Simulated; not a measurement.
All-electron atom: Dy4+ in [Xe] 4f8 (the NIST ground configuration).

All-electron calculation, Dirac Kohn-Sham, exchange-only PBE, spin-unpolarised, spherical densities, finite nucleus; open shells are shared between the two j in proportion to 2j + 1; Fermi nuclear charge, rms radius 5.2218 fm. Program: a radial shooting solver on a logarithmic mesh with Libxc functionals.

Energy parts (hartree):
total: -12160.2666
kinetic: 13341.1082
electron-nucleus: -29869.8003
Hartree: 4627.2963
exchange: -258.8708

Orbitals (lengths in bohr, moments of r in powers of bohr; r(90%) holds 90 % of the orbital's charge):
orbital	occ.	eigenvalue (hartree)	<r^2>	<r>	r(90%)
1s1/2	2	-1971.377	0.0006095	0.02112	0.0382
2s1/2	2	-329.7473	0.009463	0.08923	0.139
2p1/2	2	-313.7272	0.006847	0.07438	0.123
2p3/2	4	-284.3221	0.008074	0.08144	0.132
3s1/2	2	-74.95925	0.06278	0.2341	0.344
3p1/2	2	-67.96572	0.05829	0.2238	0.336
3p3/2	4	-61.86096	0.06524	0.2372	0.355
3d3/2	4	-49.82942	0.05173	0.2097	0.327
3d5/2	6	-48.49673	0.05366	0.2138	0.333
4s1/2	2	-16.38940	0.3155	0.5286	0.759
4p1/2	2	-13.62634	0.3303	0.5386	0.784
4p3/2	4	-12.24990	0.3679	0.5687	0.827
4d3/2	4	-7.69272	0.4157	0.5987	0.899
4d5/2	6	-7.44141	0.4303	0.6092	0.914
4f5/2	3.42857	-1.98561	0.7272	0.7585	1.27
4f7/2	4.57143	-1.94838	0.7455	0.7676	1.29
5s1/2	2	-3.44095	1.747	1.248	1.79
5p1/2	2	-2.64366	2.128	1.374	1.99
5p3/2	4	-2.43633	2.389	1.456	2.11
5d3/2	0	-1.36462	4.218	1.923	2.86
5d5/2	0	-1.34211	4.357	1.955	2.91
6s1/2	0	-1.19319	8.712	2.803	3.93
6p1/2	0	-0.97795	10.95	3.139	4.42
6p3/2	0	-0.93439	11.86	3.265	4.59

The highest occupied level is 4f7/2 at -53.018 eV. Summed over all electrons, <r^2> = 31.31 bohr^2, which gives a Langevin (diamagnetic) susceptibility term of -24.8 x 10^-6 cm^3/mol. The density falls to 0.001 e/bohr^3 at r = 3.06 bohr. The electron density at the nucleus is 7.403e+05 e/bohr^3.

The run behind this took 0.22 s (wall time) on one thread (processor not recorded).
